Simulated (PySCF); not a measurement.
Ranking problems on computed properties.

All species are isolated and taken at one optimised geometry, non-relativistic unless stated; the electronic structure was computed with PySCF and density fitting.

Dipoles, sizes and rotational constants follow the conformer. The torsions of the flexible species, by atom-mapped SMILES:
- `[CH3:1]/[N:2]=[CH:3]/[CH:4]1[CH2:5][O:6][CH2:7]1`: N2–C3–C4–C5 -131°
- `[F:1][C:2]([F:3])([F:4])[CH2:5][NH+:6]1[CH2:7][CH2:8][CH2:9]1`: F1–C2–C5–N6 -67°, C2–C5–N6–C7 73°
- `[CH2:1]=[C:2]([CH3:3])[C:4](=[O:5])[NH:6][CH3:7]`: C1–C2–C4–O5 139°, C2–C4–N6–C7 179°
- `[CH3:1][CH2:2][P:3]([CH3:4])[CH2:5][CH3:6]`: C1–C2–P3–C4 78°, C2–P3–C5–C6 -177°

The conformers of `CO[C@@H]1C=NCC1`, `FC(F)(F)[C@@H]1CCC[NH2+]1` and `C[C@@H]1CCNC1=O` aren't listed.

Question: Rank by static isotropic polarisability, lowest first (PBE0/def2-SVPD at GFN2-xTB geometries).
A. `C/N=C/C1COC1`
B. `CO[C@@H]1C=NCC1`
C. `Cc1ncnc(F)c1Cl`
D. `FC(F)(F)C[NH+]1CCC1`

Answer: D (62.1 au), B (68.6 au), A (72.1 au), C (83.9 au).

Question: Rank by electronic spatial extent ⟨r²⟩ about the centre of nuclear charge, highest first (PBE0/def2-SVPD at GFN2-xTB geometries).
A. `C/N=C/C1COC1`
B. `Cc1ncnc(F)c1Cl`
C. `FC(F)(F)C[NH+]1CCC1`
D. `O=C(NC)C(C)=C`

Answer: C (1292 bohr²), B (1249 bohr²), A (997 bohr²), D (867 bohr²).

Question: By how much do the two ends of that ranking differ?

Answer: By 425 bohr², between `FC(F)(F)C[NH+]1CCC1` and `C=C(C)C(=O)NC`.

Question: Rank by smallest rotational constant, lowest first (GFN2-xTB).
A. `C=C(C)C(=O)NC`
B. `C/N=C/C1COC1`
C. `Cc1ncnc(F)c1Cl`
D. `C(P(C)CC)C`

Answer: C (0.849 GHz), B (1.212 GHz), D (1.368 GHz), A (1.463 GHz).

Question: Rank by HOMO energy, highest first (PBE0/def2-SVPD at GFN2-xTB geometries).
A. `C[C@@H]1CCNC1=O`
B. `FC(F)(F)C[NH+]1CCC1`
C. `FC(F)(F)[C@@H]1CCC[NH2+]1`
D. `Cc1ncnc(F)c1Cl`
E. `CO[C@@H]1C=NCC1`

Answer: A (-7.15 eV), E (-7.41 eV), D (-8.03 eV), C (-14.54 eV), B (-14.88 eV).

Question: By how much do the two ends of that ranking differ?

Answer: By 7.73 eV, between `C[C@@H]1CCNC1=O` and `FC(F)(F)C[NH+]1CCC1`.

Question: Rank by lowest triplet excitation (Tamm–Dancoff), lowest first (TDA PBE0/def2-SVPD at GFN2-xTB geometries).
A. `FC(F)(F)C[NH+]1CCC1`
B. `C[C@@H]1CCNC1=O`
C. `C=C(C)C(=O)NC`
D. `FC(F)([C@@H]1CCC[NH2+]1)F`
E. `CO[C@@H]1C=NCC1`
F. `C/N=C/C1COC1`

Answer: C (4.09 eV), F (4.22 eV), E (4.38 eV), B (5.25 eV), D (8.71 eV), A (8.95 eV).

Question: By how much do the two ends of that ranking differ?

Answer: By 4.86 eV, between `FC(F)(F)C[NH+]1CCC1` and `C=C(C)C(=O)NC`.

Question: Rank by HOMO–LUMO gap, lowest first (PBE0/def2-SVPD at GFN2-xTB geometries).
A. `C(C)(C(=O)NC)=C`
B. `C[C@@H]1CCNC1=O`
C. `[C@H]1(CCC[NH2+]1)C(F)(F)F`
D. `CO[C@@H]1C=NCC1`
E. `C/N=C/C1COC1`
F. `CC1=C(Cl)C(F)=NC=N1`
G. `FC(F)(F)C[NH+]1CCC1`

Answer: F (6.49 eV), A (6.73 eV), E (7.01 eV), D (7.24 eV), B (7.63 eV), C (9.97 eV), G (10.49 eV).

Question: By how much do the two ends of that ranking differ?

Answer: By 4.00 eV, between `FC(F)(F)C[NH+]1CCC1` and `Cc1ncnc(F)c1Cl`.

Cost: 8 timed runs behind this (inputs of 13 to 19 atoms) took 31 s to 1.7 min of wall time each (median 35 s), on one thread of various Arm Neoverse and Intel Xeon processors. The hosts were shared with other jobs, which can slow a run.
